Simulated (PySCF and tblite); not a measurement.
The numbers below are computed, except where a source is named.
5 regioisomers of C₃HBrClNS:

| isomer | SMILES |
| --- | --- |
| A | [Cl:1][c:2]1[cH:3][c:4]([Br:5])[s:6][n:7]1 |
| B | [Cl:1][c:2]1[cH:3][s:4][n:5][c:6]1[Br:7] |
| C | [Cl:1][c:2]1[cH:3][c:4]([Br:5])[n:6][s:7]1 |
| D | [Cl:1][c:2]1[cH:3][n:4][s:5][c:6]1[Br:7] |
| E | [Cl:1][c:2]1[n:3][s:4][cH:5][c:6]1[Br:7] |

Each isomer is a Boltzmann average at 298.15 K over at most 5 conformers: GFN2-xTB geometries, energies PBE0/def2-SVP (IEF-PCM, cyclohexane) (D3(BJ) added where defined), GFN2-xTB thermal terms. Programs: PySCF with density fitting and tblite.

Task: Rank the isomers by free energy at 298.15 K.

Result: 
```
isomer  ΔG (kcal/mol)  ΔE, lowest conformer  conformers  largest weight %  rms dipole (D)
     E            0.0                   0.0           1               100            2.77
     A            0.6                   0.6           1               100            2.29
     B            0.8                   0.8           1               100            2.79
     C            1.4                   1.4           1               100            2.19
     D            3.3                   3.3           1               100            0.72
```

The run behind this (8 atoms in its input) needed 2.6 min (wall time) on one thread of Intel Xeon Platinum 8488C, with a peak memory of 0.9 GiB. The host was shared with other jobs, which can slow a run.
